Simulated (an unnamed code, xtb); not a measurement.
# Relative energy of two isomers of C2HBeLi

We compare a, `[Li][C]#[C][BeH]`, a singlet, with b, `[Li][Be][C]#C`, a singlet. Both are isolated molecules in the gas phase, relaxed with r2SCAN-D4/def2-SVP.

Question: Which of the two would you expect CCSD(T)/def2-TZVPP electronic energies to favour?

Answer: Structure a; the calculation gives E(b) − E(a) = +18.4 kcal/mol.

The same difference at several levels:

| level | geometry | E(b) − E(a) (kcal/mol) | departure from the last row (kcal/mol) | job, with rough time for the two |
| --- | --- | --- | --- | --- |
| GFN2-xTB | GFN2-xTB | +21.5 | +3.1 | optimisation |
| HF/STO-3G | GFN2-xTB | +18.4 | 0.0 | single point, 0.16 s |
| r2SCAN-D4/def2-SVP//GFN2-xTB | GFN2-xTB | +25.4 | +7.0 | single point, 2.5 s |
| r2SCAN-D4/def2-SVP | r2SCAN-D4/def2-SVP | +24.0 | +5.6 | optimisation, 13 s |
| HF/def2-TZVPP | r2SCAN-D4/def2-SVP | +19.2 | +0.7 | part of the CCSD(T) run |
| MP2/def2-TZVPP | r2SCAN-D4/def2-SVP | +22.0 | +3.6 | part of the CCSD(T) run |
| CCSD(T)/def2-TZVPP | r2SCAN-D4/def2-SVP | +18.4 |  | single point, 9.6 s |

As drawn, b has 1 Be–Li, 1 C–H in place of 1 C–Li, 1 Be–H.

None of the levels shown reverses the order. The largest departure from CCSD(T)/def2-TZVPP is that of r2SCAN-D4/def2-SVP//GFN2-xTB, 7.0 kcal/mol.

With harmonic frequencies from r2SCAN-D4/def2-SVP (ideal gas, rigid rotor, one conformer each, 298.15 K, 1 atm): on the last row, ΔE + ΔZPE = +20.3, ΔH = +20.3, ΔG = +20.2 kcal/mol.

The correlated steps freeze 2 core orbitals; the last core shell of Be and Li is correlated, in a basis made for valence electrons. Codes used: unnamed code, xtb 6.7.1; the last row on 1 thread of Arm Neoverse V2 on a shared host.

Wall times with 5 atoms in the input: unnamed code (10 runs), 0.08 to 33 s each. They ran on one thread of Arm Neoverse V2. The times give a sense of scale. The machines were shared with other jobs. The unnamed code was a development build.
